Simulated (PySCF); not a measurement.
Trends in electronic spectra. Method used: TDDFT wB97X-D/def2-SVPD, vertical, gas phase, core orbitals frozen in the response in PySCF 2.14.0, density-fitted response routines. Geometries: GFN2-xTB; one conformer of each isolated species. Triplets are in the Tamm–Dancoff approximation. Ions are computed without counter-ions or solvent.

Question: Rank by computed HOMO–LUMO gap, lowest first.
A. `O1[SiH2]O[SiH2]O[SiH2]1`
B. `CC(=O)C1=CC=CC=C1`
C. `Cc1c(C)csc1`
D. `C=CC(=C)C(C)=S`
E. `C1CCSC1`
F. `C#C[C@@H]([SiH3])C(=C=O)C=O`
G. `C=C1C=CC=C1C(C)=O`
H. `CC(C)[Si@H]([NH3+])P`

Answer: D (7.33 eV), G (7.71 eV), F (8.99 eV), B (9.33 eV), C (10.01 eV), E (10.24 eV), H (10.52 eV), A (11.96 eV).

```tsv
SMILES	gap (eV)	first f ≥ 0.01 (nm)	HOMO (eV)	LUMO (eV)	f (S1)	S1 mainly
C=CC(=C)C(C)=S	7.33	307	-8.10	-0.77	0.000	H→L (93%)
C=C1C=CC=C1C(C)=O	7.71	357	-8.60	-0.89	0.059	H→L (98%)
C#C[C@@H]([SiH3])C(=C=O)C=O	8.99	240	-9.14	-0.14	0.001	H→L (85%)
CC(=O)c1ccccc1	9.33	243	-9.33	0.00	0.000	H→L (89%)
Cc1cscc1C	10.01	212	-8.42	1.59	0.129	H-1→L (88%)
C1CCSC1	10.24	201	-8.00	2.24	0.000	H→L (81%)
CC(C)[Si@H]([NH3+])P	10.52	202	-13.76	-3.24	0.028	H→L (74%)
O1[SiH2]O[SiH2]O[SiH2]1	11.96	163	-10.23	1.73	0.064	H→L (85%)
```

H and L stand for HOMO and LUMO.

- `C=CC(=C)C(C)=S`: Löwdin shares by element: HOMO sulfur 69%, carbon 19% or more; LUMO carbon 51% or more, sulfur 35%.
- `C=C1C=CC=C1C(C)=O`: Löwdin shares by element: HOMO carbon 77% or more (atoms not listed hold the other 23%); LUMO carbon 60% or more (atoms not listed hold the other 40%).
- `C#C[C@@H]([SiH3])C(=C=O)C=O`: Löwdin shares by element: HOMO carbon 46% or more, oxygen 13% or more (atoms not listed hold the other 42%); LUMO carbon 56% or more, oxygen 32% or more.
- `CC(=O)c1ccccc1`: Löwdin shares by element: HOMO oxygen 62%, carbon 30% or more; LUMO carbon 45% or more, oxygen 18% (atoms not listed hold the other 38%).
- `Cc1cscc1C`: Löwdin shares by element: HOMO carbon 82% or more (atoms not listed hold the other 18%); LUMO carbon 54% or more, sulfur 21% (atoms not listed hold the other 25%).
- `C1CCSC1`: Löwdin shares by element: HOMO sulfur 70%, carbon 20% or more; LUMO sulfur 70%, carbon 12% or more (atoms not listed hold the other 18%).
- `CC(C)[Si@H]([NH3+])P`: Löwdin shares by element: HOMO phosphorus 60%, silicon 15%, hydrogen 12% or more; LUMO silicon 28%, phosphorus 16%, nitrogen 11%, hydrogen 9% or more (atoms not listed hold the other 36%).
- `O1[SiH2]O[SiH2]O[SiH2]1`: Löwdin shares by element: HOMO oxygen 33%, silicon 9% or more (atoms not listed hold the other 58%); LUMO silicon 61%, oxygen 5% or more (atoms not listed hold the other 34%).

Timing: 8 timed runs behind this (TDDFT wB97X-D/def2-SVPD; inputs of 12 to 19 atoms) took 21 to 90 s of wall time each (median 52 s), on one thread of Arm Neoverse N1 or Arm Neoverse V2 (where recorded). Some hosts were shared with other jobs, which can slow a run.
